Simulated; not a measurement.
Reactions of C$_{2}$H$_{7}$AlSSi (`C=[C]([AlH2])[SiH2]S`).

Gas-phase electronic energies from the program, PBE0-D4/def2-TZVP geometries. CBS: MP2 limit from def2 TZ/QZ plus the TZ coupled-cluster correction, frozen cores. This one scheme is used for every species, atoms too. No spin–orbit coupling; open shells (•) take unrestricted orbitals. Spin–orbit coupling would lower the free atoms: a little for Al, C, S, Si. Each species was taken in one conformer, which may not be the lowest. Close contacts that the SMILES don't draw, and that count in the energies: S···Al 2.57 Å in `C=[C]([AlH2])[SiH2]S`; Al···F 2.08 Å in `C=C(F)[SiH2][O][AlH2]`.

Problem. Order these by ΔE at CCSD(T)/CBS, lowest first. (An estimate is asked.)
A. `C=[C]([AlH2])[SiH2]S` + `C#CN` → `C#C[SiH2]S` + `C=[C](N)[AlH2]`
B. `C=[C]([AlH2])[SiH2]S` → Al• + 2 C• + 7 H• + S• + Si•
C. `C=[C]([AlH2])[SiH2]S` + H₂O → `C=[C]([AlH2])[SiH2]O` + H₂S
D. `C=[C]([AlH2])[SiH2]S` + H₂ → `C=C[SiH2]S` + `[AlH3]`
E. `C=[C]([AlH2])[SiH2]S` + `C=C(F)[SiH2]O` → `C=C(F)[SiH2][O][AlH2]` + `C=C[SiH2]S`
F. `C=[C]([AlH2])[SiH2]S` → `[AlH2][C@H]1C[Si@@H]1S`
G. `C=[C]([AlH2])[SiH2]S` → `C=[CH][AlH2]` + `[SiH]S`
H. `C=[C]([AlH2])[SiH2]S` → `C=C[SiH2][S][AlH2]`

Solution. E (-155.4 kJ/mol), H (-97.1 kJ/mol), A (-20.3 kJ/mol), C (-11.4 kJ/mol), D (+16.3 kJ/mol), F (+41.9 kJ/mol), G (+192.5 kJ/mol), B (+4043.6 kJ/mol).

Largest T1 diagnostic: 0.018, for Al•.

Wall times of runs on species here (2 to 12 atoms): PBE0-D4/def2-TZVP relaxation (16 runs), 0.15 s to 2.8 min each; PBE0-D4/def2-TZVP vibrational analysis (13 runs), 0.15 s to 3.9 min each. They ran on 2 to 4 threads of various AMD EPYC and Arm Neoverse processors (where recorded). Some hosts were shared, and the program was a development build.
